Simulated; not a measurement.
Species: At36+. Configuration: [Kr] 4d10 4f3. All-electron calculation, Dirac Kohn-Sham, BLYP, spin-unpolarised, spherical densities, finite nucleus; open shells fill j = l - 1/2 first; Fermi nuclear charge, rms radius 5.5391 fm. Program: a radial shooting solver on a logarithmic mesh with Libxc functionals.

Normalised radial functions P(r) = r R(r) (large component), r in bohr:

```
   r/bohr * 4p3/2 (the largest magnitude, 1.86, reaches the edge; | marks zero)
 0.001227                             *
  0.00156                             *
 0.001983                             *
 0.002521                             *
 0.003205                             |*
 0.004107                             |*
 0.005221                             |*
 0.006637                             | *
 0.008437                             |  *
  0.01073                             |   *
  0.01363                             |     *
  0.01747                             |       *
  0.02221                             |         *
  0.02824                             |           *
   0.0359                             |           *
  0.04563                             |         *
  0.05848                             |    *
  0.07434                           * |
   0.0945                  *          |
   0.1201            *                |
   0.1527              *              |
   0.1957                           * |
   0.2488                             |              *
   0.3163                             |                          *
   0.4021                             |                          *
   0.5111                             |                 *
    0.655                             |       *
   0.8327                             | *
    1.059                             *
```

4p3/2: eigenvalue -1972.9 eV, 2 radial nodes at r = 0.0695, 0.203 bohr, <r> = 0.371 bohr, 90 % of the charge inside 0.531 bohr.

The calculation behind this took 0.12 s of wall time on one thread (processor not recorded).
